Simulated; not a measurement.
Geometry (Å), basis 6-31G:
```xyz
4

Al    -0.01661    -0.05401    -0.05442
H      0.61016     0.25512     1.46492
H     -0.05069     1.56382     0.36776
H     -0.34350    -1.11679    -1.12522
```

Output of a run of the program:

```
WARN dft: RAYON_NUM_THREADS=1 ignored (pool sized by the plan → 1); use --threads N
Functional definition: HF
integrals: 0.00 GiB planned
399 factors; integrals over basis functions are off by at most 6.5e-8 eV
mean field: 0.05 GiB planned
mean field evaluation 1: about -6618.1463 eV, gradient 5.3e0 eV
mean field evaluation 2: about -6618.1485 eV, gradient 5.3e0 eV
mean field evaluation 4: about -6618.5726 eV, gradient 7.8e-1 eV
mean field evaluation 8: about -6618.5922 eV, gradient 2.8e-3 eV
mean field -6618.59224856 eV, -243.2287788917 hartree, gradient 2.2e-6 eV, S^2 0.792382; 0 other end points of the search recorded, 0 dependent functions left out
5 core orbitals not correlated
reference -6618.36168585 eV, -243.2203058682 hartree; 3, 2 occupied and 11, 12 virtual orbitals, 399 factors
configuration interaction: 0.02 GiB planned
state -6620.00061433 eV, -243.2805353792 hartree
Total energy: -6620.00061433 eV, -243.2805353792 hartree
```

Q: Write an input that produces this run.

A: Several could match; the one computed here: 
Input:
```yaml
crystal:
  periodic: [false, false, false]
  atoms:
    - {symbol: Al, position_ang: [-0.01661298, -0.05401207, -0.05441973]}
    - {symbol: H, position_ang: [0.61015758, 0.25512337, 1.46491578]}
    - {symbol: H, position_ang: [-0.05068770, 1.56382298, 0.36775930]}
    - {symbol: H, position_ang: [-0.34350110, -1.11678946, -1.12521856]}
basis:
  gaussian:
    orbitals: 6-31G
total_charge: 1
magnetization: {spin_polarized: true, initial_magnetization: 1}
correlation: {method: fci, electrons: outside_noble_gas}
```
